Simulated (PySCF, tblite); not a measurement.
Isomers of C7H11FOSi. Level: GFN2-xTB in tblite, geometry and Hessian alike; calculated harmonic values, unscaled, isolated species. The method is semi-empirical: single wavenumbers can be off by several per cent or more. Modes of hydrogen on silicon can be 10 to 20 % off. One conformer each.

Electronic energies: PBE0/pcSseg-1 single points on the GFN2-xTB geometries (PySCF, gas phase).

| SMILES | electronic energy, lowest = 0 (kcal/mol) |
| --- | --- |
| C=C(C)[C@@H]1C(=C)[C@@H]1O[SiH2]F | 0.0 |
| C=C(/C=C\O/C=C/F)[SiH2]C | 49.2 |
| C=C[Si@H](/C=C\C=C\F)OC | 22.3 |
| C=C(C)C1=C(F)[Si@@H](OC)C1 | 12.1 |
| C=CCC1=C(F)[Si@@H](OC)C1 | 18.7 |
| CO[Si@H]1CC(C2CC2)=C1F | 18.6 |
| C#CC[C@](F)([SiH2]C)C(C)=O | 39.5 |

Q: How do GFN2-xTB zero-point energies change the relative energies?

A: 
```json
{"SMILES": "C=C(C)[C@@H]1C(=C)[C@@H]1O[SiH2]F", "ZPE (kcal/mol)": "99.1", "of it from modes above 1550 cm⁻¹": "51.1", "electronic (kcal/mol)": "0.0", "with ZPE, lowest = 0 (kcal/mol)": "0.0", "lowest mode (cm⁻¹)": "54", "rings": "1"}
{"SMILES": "C=C(C)C1=C(F)[Si@@H](OC)C1", "ZPE (kcal/mol)": "100.6", "of it from modes above 1550 cm⁻¹": "51.2", "electronic (kcal/mol)": "12.1", "with ZPE, lowest = 0 (kcal/mol)": "13.5", "lowest mode (cm⁻¹)": "44", "rings": "1"}
{"SMILES": "CO[Si@H]1CC(C2CC2)=C1F", "ZPE (kcal/mol)": "101.7", "of it from modes above 1550 cm⁻¹": "49.1", "electronic (kcal/mol)": "18.6", "with ZPE, lowest = 0 (kcal/mol)": "21.2", "lowest mode (cm⁻¹)": "38", "rings": "2"}
{"SMILES": "C=CCC1=C(F)[Si@@H](OC)C1", "ZPE (kcal/mol)": "100.5", "of it from modes above 1550 cm⁻¹": "51.2", "electronic (kcal/mol)": "18.7", "with ZPE, lowest = 0 (kcal/mol)": "20.1", "lowest mode (cm⁻¹)": "26", "rings": "1"}
{"SMILES": "C=C[Si@H](/C=C\\C=C\\F)OC", "ZPE (kcal/mol)": "98.9", "of it from modes above 1550 cm⁻¹": "53.6", "electronic (kcal/mol)": "22.3", "with ZPE, lowest = 0 (kcal/mol)": "22.0", "lowest mode (cm⁻¹)": "25", "rings": "0"}
{"SMILES": "C#CC[C@](F)([SiH2]C)C(C)=O", "ZPE (kcal/mol)": "96.7", "of it from modes above 1550 cm⁻¹": "51.6", "electronic (kcal/mol)": "39.5", "with ZPE, lowest = 0 (kcal/mol)": "37.1", "lowest mode (cm⁻¹)": "48", "rings": "0"}
{"SMILES": "C=C(/C=C\\O/C=C/F)[SiH2]C", "ZPE (kcal/mol)": "97.6", "of it from modes above 1550 cm⁻¹": "52.9", "electronic (kcal/mol)": "49.2", "with ZPE, lowest = 0 (kcal/mol)": "47.7", "lowest mode (cm⁻¹)": "28", "rings": "0"}
```

The zero-point energies span 5.0 kcal/mol, from `C#CC[C@](F)([SiH2]C)C(C)=O` to `CO[Si@H]1CC(C2CC2)=C1F`. The lowest isomer stays, but the order above it changes.

Q: And how do the electronic energies of GFN2-xTB itself compare?

A: `C=C(C)[C@@H]1C(=C)[C@@H]1O[SiH2]F` 0.0; `C=C(C)C1=C(F)[Si@@H](OC)C1` 45.2; `CO[Si@H]1CC(C2CC2)=C1F` 44.5; `C=CCC1=C(F)[Si@@H](OC)C1` 52.3; `C=C[Si@H](/C=C\C=C\F)OC` 62.5; `C#CC[C@](F)([SiH2]C)C(C)=O` 76.5; `C=C(/C=C\O/C=C/F)[SiH2]C` 81.3 kcal/mol, lowest = 0. Against the energies above, taken from the same isomer `C=C(C)[C@@H]1C(=C)[C@@H]1O[SiH2]F`, the largest difference is 40.2 kcal/mol.

Q: What do entropy and thermal enthalpy add at 298.15 K and 1 bar (rigid rotor, harmonic oscillator, one conformer each)?

A: 
| SMILES | point group | symmetry number | S (cal/(mol K)) | H − H(0) (kcal/mol) | ZPE + H − H(0) − TS (kcal/mol) |
| --- | --- | --- | --- | --- | --- |
| C=C(C)[C@@H]1C(=C)[C@@H]1O[SiH2]F | C1 | 1 | 109.4 | 8.23 | 74.7 |
| C=C(C)C1=C(F)[Si@@H](OC)C1 | C1 | 1 | 111.4 | 8.45 | 75.8 |
| CO[Si@H]1CC(C2CC2)=C1F | C1 | 1 | 109.1 | 8.01 | 77.1 |
| C=CCC1=C(F)[Si@@H](OC)C1 | C1 | 1 | 114.5 | 8.50 | 74.8 |
| C#CC[C@](F)([SiH2]C)C(C)=O | C1 | 1 | 114.5 | 9.09 | 71.7 |
| C=C(/C=C\O/C=C/F)[SiH2]C | C1 | 1 | 112.7 | 8.53 | 72.5 |

Not tabulated: `C=C[Si@H](/C=C\C=C\F)OC` (lowest mode only 24 cm⁻¹).

Wall time of the runs with 21 atoms in the input: PBE0/pcSseg-1 NMR shielding in PySCF (7 runs), 70 s to 2 min each. They ran on one thread of various Arm Neoverse and Intel Xeon processors. Each time covers all that its run computed. The hosts were shared with other jobs.
